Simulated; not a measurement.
Results of a calculation; reference values are marked as such.
All-electron atom: the bismuth ion Bi+ in [Hg] 6p2. Code: a radial shooting solver on a logarithmic mesh with Libxc functionals. Model: scalar-relativistic Kohn-Sham, BLYP, spin-polarised, spherical densities, finite nucleus; open shells are filled with parallel spins first (spin-orbit coupling, left out, can overturn this in heavy ions); Fermi nuclear charge, rms radius 5.5211 fm.

Local quantities along the radius. ELF = 1/(1 + alpha^2) is the electron localisation function; alpha = (tau - tau_W)/tau_unif compares the Pauli kinetic energy density with that of the uniform gas (summed over spins). tau is taken from the large components.

```
   r/bohr * ELF (the largest magnitude, 1, reaches the edge; | marks zero)
0.0009876 |                                                      *
 0.001371 |                                                      *
 0.001903 |                                                      *
 0.002621 |                                                      *
 0.003638 |                                                      *
  0.00505 |                                                      *
 0.007011 |                                                     *
 0.009655 |                                                   *
   0.0134 |                                        *
  0.01861 |                      *
  0.02583 |                   *
  0.03585 |                                 *
  0.04938 |                                        *
  0.06854 |                           *
  0.09515 |                    *
   0.1321 |                                    *
   0.1819 |                              *
   0.2525 |                *
   0.3505 |                                     *
   0.4866 |                              *
   0.6701 |                 *
   0.9303 |                                   *
    1.291 |                             *
    1.793 |                    *
    2.469 |                            *
    3.427 |                               *
    4.758 |            *
    6.604 |*
    9.095 *
```

On this mesh the ELF has minima near r = 0.022, 0.080, 0.25, 0.67, 1.8 bohr, which separate the shells, and maxima near 0.049 (0.74), 0.16 (0.71), 0.41 (0.71), 0.93 (0.65), 2.9 (0.60).

Timing: the run behind this needed 0.36 s of wall time on one thread (processor not recorded).
